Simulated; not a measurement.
Reactions of `[CH3][Ge]([F])([F])[Br]`.

Calculated with an electronic-structure code (gas phase, PBE0-D4/def2-TZVP geometries, no zero-point term in ΔE). CCSD(T)/CBS adds triple-zeta CCSD(T) − MP2 to the extrapolated MP2 energy (def2 sets, frozen cores). This one scheme is used for every species, atoms too. DFT in def2-TZVPP. Open shells (•) are unrestricted, without spin–orbit coupling. Spin–orbit coupling would lower the free atoms: clearly for Br. For Br, Ge outer-core shells are correlated without core-valence functions, so the limit isn't a true one: a few kJ/mol of doubt a bond, and 10 to 20 or more in all where bonds break to atoms. Scalar relativity is left out up to krypton. Each species was taken in one conformer, which may not be the lowest.

```csv
reaction,revPBE-D4 (eV),CCSD/CBS(def2) (eV),MP2/CBS(def2) (eV),PBE-D4 (eV)
`[CH3][Ge]([F])([F])[Br]` → `[F][Ge][Br]` + `CF`,1.88,2.19,2.40,1.93
`[CH3][Ge]([F])([F])[Br]` + CH₃SH → `C[S][Ge]([CH3])([F])[F]` + HBr,0.28,0.35,0.33,0.30
`[CH3][Ge]([F])([F])[Br]` → Br• + `[CH3][Ge]([F])[F]`•,3.66,3.96,4.24,3.80
`[CH3][Ge]([F])([F])[Br]` + NH₃ → `[CH3][Ge]([NH2])([F])[F]` + HBr,0.66,0.58,0.63,0.67
`[CH3][Ge]([F])([F])[Br]` + `B[SiH2]F` → `[F][Ge]([F])([F])[Br]` + `B[SiH2]C`,0.83,1.01,1.02,0.87
`[CH3][Ge]([F])([F])[Br]` + H₂ → `[CH3][GeH]([F])[Br]` + H–F,0.57,0.47,0.53,0.54
`[CH3][Ge]([F])([F])[Br]` → `[CH3]`• + `[F][Ge]([F])[Br]`•,3.45,3.88,4.10,3.58
`[CH3][Ge]([F])([F])[Br]` + `N#CC(F)(F)F` → `[CH3][Ge]([F])([F])[C]#N` + `FC(F)(F)Br`,0.84,0.87,0.87,0.86
`[CH3][Ge]([F])([F])[Br]` → F₂ + `[CH3][Ge][Br]`,7.45,8.25,8.62,7.59
`[CH3][Ge]([F])([F])[Br]` + H–F → `[F][Ge]([F])([F])[Br]` + CH₄,-0.44,-0.41,-0.37,-0.44
```

(1) Give the CCSD(T)/CBS values in the same order. (Estimate.)

Largest T1 diagnostic: 0.014, for `[CH3][Ge]([F])[F]`•.

## Answers

(1) Computed: 2.21, 0.32, 4.05, 0.59, 0.99, 0.50, 3.95, 0.85, 8.16, -0.40 eV.

Wall-clock times of runs on species here (2 to 12 atoms): revPBE-D4/def2-TZVPP single point (23 runs), 0.1 to 3.8 s each on 2 to 4 threads, plus one NVIDIA H100 GPU for one of the runs; PBE0-D4/def2-TZVP vibrational analysis (23 runs), 0.15 s to 4.7 min each on 2 to 4 threads, plus one NVIDIA H100 GPU for one of the runs. They ran on various AMD EPYC, Arm Neoverse and Intel Xeon processors (where recorded). Some hosts and some GPUs were shared with other jobs. The program was a development build.
